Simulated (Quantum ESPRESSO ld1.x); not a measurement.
Q: Ra I, 88 electrons, occupied as [Rn] 7s1 7f1 (not the ground configuration). All-electron calculation, scalar-relativistic Kohn-Sham, LDA (Slater exchange, Perdew-Wang correlation), spin-polarised, spherical densities, point nucleus; open shells are filled with parallel spins first. Program: ld1.x of Quantum ESPRESSO 7.5. Some entries of the table are withheld. Estimate them.

orbital,occ.,eigenvalue (Ry),<r^2> (bohr^2),<r> (bohr)
1s up,1,-7656.33,0.0002961,0.01456
1s down,1,-7656.33,0.0002961,0.01456
2s up,1,-1407.41,0.004451,0.06119
2s down,1,-1407.41,0.004451,0.06119
2p up,3,-1185.82,0.003898,0.05641
2p down,3,-1185.82,0.003898,0.05641
3s up,1,-349.333,0.02854,0.1579
3s down,1,-349.332,0.02854,0.1579
3p up,3,-287.119,0.03015,0.1612
3p down,3,-287.119,0.03015,0.1612
3d up,5,-229.484,0.02503,0.1463
3d down,5,-229.484,0.02503,0.1463
4s up,1,-85.8867,0.1335,0.3440
4s down,1,-85.8862,0.1335,0.3440
4p up,3,-65.5363,0.1546,0.3690
4p down,3,-65.5358,0.1546,0.3690
4d up,5,-43.8420,0.1702,0.3845
4d down,5,-43.8414,0.1702,0.3845
4f up,7,-20.3767,0.1773,0.3877
4f down,7,-20.3761,0.1772,0.3877
5s up,1,-18.1539,0.5974,0.7309
5s down,1,-18.1526,0.5974,0.7309
5p up,3,-12.0572,0.7654,0.8254
5p down,3,-12.0555,0.7653,0.8254
5d up,5,-5.41671,1.131,0.9963
5d down,5,-5.41417,1.131,0.9961
6s up,1,-2.91319,3.122,1.670
6s down,1,-2.90830,3.113,1.668
6p up,3,-1.55310,4.929,2.090
6p down,3,-1.54307,4.867,2.078
7s up,1,-0.51418,20.27,4.260
7s down,0,-0.46998,20.65,4.290
7f up,1,-0.02727,(1),30.11
7f down,0,-0.02315,(2),28.49

A: 
(1) 7f up <r^2> (bohr^2): 1031
(2) 7f down <r^2> (bohr^2): 973.4

The run behind this took 2.4 s on one thread (processor not recorded).
